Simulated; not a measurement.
Consider the formal exchange of groups at the In–C bond: `C[CH2][In]([OH])[SH]` + `N=C(N)Br` → `[OH][In]([SH])[Br]` + `CCC(=N)N`.

Program: an electronic-structure code. Geometries: PBE0-D4/def2-TZVP. ΔE: electronic, gas phase. CCSD(T)/CBS is the MP2 limit (def2-TZVPP, def2-QZVPP) plus CCSD(T) − MP2 in def2-TZVPP, frozen cores. Functionals use def2-TZVPP. Elements past krypton have def2 core potentials. For Br, In outer-core shells are correlated without core-valence functions, which leaves a few kJ/mol of doubt a bond. Scalar relativity is left out up to krypton. One conformer a species, not always the lowest.

CCSD(T)/CBS gives -188.1 kJ/mol.

Task: Another level gave -182.4 kJ/mol. Which?
A. r2SCAN-D4/def2-TZVPP
B. PBE-D4/def2-TZVPP
C. HF/def2-TZVPP
D. CCSD/def2-TZVPP

Result: A. r2SCAN-D4 -182.4, CCSD/def2-TZVPP -190.5, HF/def2-TZVPP -228.4, PBE-D4 -168.9 kJ/mol.

Largest T1 diagnostic among the species: 0.014.

In def2-TZVPP, CCSD(T) changes the Hartree–Fock value by +44.1 kJ/mol (the triples alone add +6.1 kJ/mol) and MP2 changes it by +49.3 kJ/mol. From PBE to PBE0 (25 % exact exchange), in def2-TZVPP and without D4, ΔE moves by −16.1 kJ/mol.

CCSD(T)/CBS has its own doubt, a few kJ/mol and more with outer-core shells, so smaller differences from it don't rank the levels.

Wall times of runs on species here (6 to 13 atoms): PBE-D4/def2-TZVPP single point (4 runs), 1.4 to 5.5 s each on 2 to 4 threads, plus one NVIDIA H100 GPU for one of the runs; PBE0-D4/def2-TZVP vibrational analysis, 52 s on 4 threads. They ran on AMD EPYC 7B13 or AMD EPYC 7R13 (where recorded). Some hosts and some GPUs were shared with other jobs. The program was a development build.
